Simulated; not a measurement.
Reaction (ligand exchange at the Si–C bond): `C[SiH2]CF` + HBr → `C[SiH2]Br` + `CF`

Gas-phase electronic energies from the program, PBE0-D4/def2-TZVP geometries. CCSD(T)/CBS is the MP2 limit (def2-TZVPP, def2-QZVPP) plus CCSD(T) − MP2 in def2-TZVPP, frozen cores. This one scheme is used for every species. Functionals use def2-TZVPP. For Br outer-core shells are correlated without core-valence functions, which leaves a few kJ/mol of doubt a bond. Scalar relativity is left out up to krypton. One conformer a species, not always the lowest.

CCSD(T)/CBS gives -120.7 kJ/mol.

Problem. Another level gave -119.4 kJ/mol. Which?
A. LC-ωPBE/def2-TZVPP
B. HF/def2-TZVPP
C. revPBE-D4/def2-TZVPP
D. r2SCANh-D4/def2-TZVPP

Solution. D. r2SCANh-D4 -119.4, HF/def2-TZVPP -131.8, revPBE-D4 -110.2, LC-ωPBE -115.4 kJ/mol.

Problem. What do rigid-rotor, harmonic-oscillator terms from PBE0-D4/def2-TZVP frequencies (298.15 K, 1 bar) make of the CCSD(T)/CBS value? (Estimate.)

Solution. The program gave: ΔZPE = +12.4 kJ/mol, ΔH = -110.2 kJ/mol, ΔS = 8 J/(mol·K), ΔG = -112.4 kJ/mol.

Largest T1 diagnostic among the species: 0.011.

From r2SCAN to r2SCAN0 (25 % exact exchange), in def2-TZVPP and without D4, ΔE moves by −4.2 kJ/mol. Leaving LDA and LC-ωPBE aside and taking each functional with its dispersion term where it has one, the values, not all of them listed here, spread over 13.5 kJ/mol, from PBE-QIDH to BLYP-D4. LDA lies +6.6 kJ/mol from PBE without D4.

CCSD(T)/CBS has its own doubt, a few kJ/mol and more with outer-core shells, so smaller differences from it don't rank the levels.

Wall times of runs on species here (2 to 11 atoms): revPBE-D4/def2-TZVPP single point (4 runs), 0.55 to 2.7 s each; PBE0-D4/def2-TZVPP single point (4 runs), 0.5 to 3.8 s each; CCSD(T)/def2-QZVPP single point (2 runs), 6.5 to 16 s each; PBE0-D4/def2-TZVP vibrational analysis (4 runs), 3.5 s to 3.1 min each. They ran on 2 threads of AMD EPYC 7R13 or Arm Neoverse V1 (where recorded). Some hosts were shared with other jobs. The program was a development build.
